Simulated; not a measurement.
Input:

Input:
```yaml
crystal:
  periodic: [false, false, false]
  atoms:
    - {symbol: Hf, position_ang: [-0.06483973, -0.17617913, -0.11732038]}
    - {symbol: O, position_ang: [1.30017240, 0.97736726, -0.30652361]}
    - {symbol: O, position_ang: [-0.71661485, 0.60824491, 1.36240707]}
basis:
  gaussian:
    orbitals: def2-TZVPD
hamiltonian:
  xc: {name: B2PLYP}
total_charge: 1
magnetization: {spin_polarized: true, initial_magnetization: 1}
correlation: {electrons: outside_noble_gas}
```

Problem. What final total energy does it print?

Solution. -197.97360 Eh (B2PLYP/def2-TZVPD). The basis has 123 functions.

The determinant is spin-contaminated: <S^2> is 0.86 against 0.75 for a pure state.
